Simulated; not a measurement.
The numbers below are computed, except where a source is named.
Correlation energies from several functionals, in hartree. Species: B3+ [He]; Ca2+ [Ar]; Fr+ [Rn]. Level of theory: non-relativistic Kohn-Sham, exchange-only LDA, spin-polarised, spherical densities, point nucleus (a radial shooting solver on a logarithmic mesh with Libxc functionals). Every spin shell is full or empty, so the densities are truly spherical. Functionals are evaluated on that one density, not self-consistently.

| functional | B3+ | Ca2+ | Fr+ |
|---|---|---|---|
| PW92 | -0.16211 | -1.5113 | -9.0583 |
| VWN5 | -0.16298 | -1.5184 | -9.0941 |
| PBE | -0.046367 | -0.73858 | -5.3579 |
| LYP | -0.049864 | -0.78848 | -4.6945 |
| P86 | -0.052535 | -0.84087 | -6.0209 |
| PW91 | -0.055172 | -0.81006 | -5.7450 |
| AM05 | -0.14128 | -1.3755 | -8.5465 |
| OP (B88) | -0.069092 | -0.76730 | -4.6077 |
| TPSS | -0.047371 | -0.74298 | -5.3555 |
| SCAN | -0.042284 | -0.72406 | -5.3822 |
| Tao-Mo | -0.032186 | -0.68440 | -5.2396 |

Cost: 3 timed runs behind this took 0.1 to 0.41 s of wall time each, on one thread (processor not recorded).
